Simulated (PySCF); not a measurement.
Ga2(mu-H)2(H)4 (Ga₂H₆), SMILES [GaH3].[GaH3] (of the two monomers; the molecule is their bridged dimer), neutral, multiplicity 1.

Geometry: r2SCAN-D4/def2-TZVP. The isomer is the one that the SMILES or the coordinates give; other isomers of the formula were not compared.

Two levels are set side by side: TDA-PBE/def2-SVPD (PySCF) and TDA-CAM-B3LYP/def2-SVPD (PySCF). Vertical, same geometry. The lowest singlet is HOMO→LUMO 100 % with PBE and HOMO→LUMO 96 % with the other functional; states are paired by order. Differences are taken from unrounded values.

```tsv
quantity	TDA-CAM-B3LYP	TDA-PBE	TDA-PBE minus TDA-CAM-B3LYP
lowest singlet excitation (eV)	6.52	5.58	-0.94
lowest triplet excitation (TDA) (eV)	6.12	5.29	-0.83
first bright state (f over 0.05) (eV)	7.70	6.97	-0.73
its oscillator strength	0.10	0.10	0.00
```

A lower first singlet is the usual sign of a functional without exact exchange. Differences between two approximate levels are no errors against the true value.

Rough cost on one machine, each run with all the roots and properties that it gave: TDA-CAM-B3LYP against TDA-PBE about 4 times.
